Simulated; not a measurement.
Computed with an electronic-structure code on PBE0-D4/def2-TZVP structures; ΔE is electronic, products minus reactants. CBS: MP2 limit from def2 TZ/QZ plus the TZ coupled-cluster correction, frozen cores. Functionals use def2-TZVPP. B3LYP here is the variant with VWN-RPA as its local correlation; programs differ in this. def2 core potentials past Kr. For Br, Sn outer-core shells are correlated without core-valence functions, which leaves a few kJ/mol of doubt a bond. Scalar relativity is left out up to krypton. One conformer a species, not always the lowest.

Consider the substitution at a C–O bond: `C[O][Sn][Br]` + `FC1N[SiH2]1` → `CN1[SiH2]C1F` + `[OH][Sn][Br]`.

`C[O][Sn][Br]`:

Cartesian coordinates in Å:
```
C 0.267 0.848 -0.194
O -0.223 -0.169 -1.030
Sn -0.811 -2.003 -0.680
Br -0.441 -2.080 1.837
H -0.386 1.724 -0.263
H 0.324 0.538 0.855
H 1.269 1.143 -0.525
```

`FC1N[SiH2]1`:

Cartesian coordinates in Å:
```
F 0.040 -0.330 -2.030
C 0.489 -0.051 -0.755
N -0.265 0.932 -0.058
Si -0.418 -0.545 0.780
H 1.573 0.061 -0.799
H 0.004 1.896 0.043
H 0.325 -0.775 2.043
H -1.748 -1.189 0.775
```

`CN1[SiH2]C1F`:

Cartesian coordinates in Å:
```
C 1.266 -0.379 0.851
N 0.110 0.112 0.160
Si -0.719 1.125 -0.911
C -1.002 -0.608 -0.320
F -1.969 -0.919 0.628
H 1.013 -0.697 1.867
H 2.015 0.411 0.921
H 1.714 -1.231 0.325
H -0.145 1.418 -2.250
H -1.467 2.284 -0.372
H -0.817 -1.516 -0.901
```

`[OH][Sn][Br]`:

Z-matrix (Å, degrees):
```
O
Sn 1 1.975
H 1 0.962 2 114.8
Br 2 2.517 1 94.6 3 179.9
```

```tsv
level	ΔE (kJ/mol)	difference from CCSD(T)/CBS
PBE-D4	-21.3	0.1
r2SCAN-D4	-21.0	0.4
PBE0-D4	-22.4	-1.0
B3LYP-D4	-18.9	2.5
ωB97X-V	-20.1	1.3
ωB97M-V	-20.6	0.8
B2PLYP	-20.6	0.8
PBE	-21.4	0.0
r2SCAN	-20.9	0.5
PBE0	-22.6	-1.2
B3LYP	-19.3	2.1
HF/def2-TZVPP	-18.5	2.9
MP2/def2-TZVPP	-25.1	-3.7
SCS-MP2/def2-TZVPP	-23.0	-1.6
CCSD/def2-TZVPP	-21.6	-0.2
CCSD(T)/def2-TZVPP	-21.4	0.0
HF/def2-QZVPP	-19.0	2.4
MP2/def2-QZVPP	-25.3	-3.9
SCS-MP2/def2-QZVPP	-23.4	-2.0
HF/CBS(def2)	-19.1	2.3
MP2/CBS(def2)	-25.1	-3.7
CCSD/CBS(def2)	-21.6	-0.2
CCSD(T)/CBS	-21.4	0
```

Largest T1 diagnostic among the species: 0.015.

CCSD(T)/CBS has its own doubt, a few kJ/mol and more with outer-core shells, so smaller differences from it don't rank the levels.

Wall-clock times of runs on species here (4 to 11 atoms): PBE-D4/def2-TZVPP single point (4 runs), 0.9 to 2.6 s each; B3LYP-D4/def2-TZVPP single point (4 runs), 1.6 to 4.6 s each; wB97X-V/def2-TZVPP single point (4 runs), 2.6 to 8 s each; wB97M-V/def2-TZVPP single point (4 runs), 3.7 to 12 s each; PBE0-D4/def2-TZVP relaxation (4 runs), 13 to 71 s each; PBE0-D4/def2-TZVP vibrational analysis (3 runs), 42 to 98 s each. They ran on 2 to 4 threads of AMD EPYC 9R45 or Arm Neoverse V1 (where recorded). Some hosts were shared with other jobs. The program was a development build.
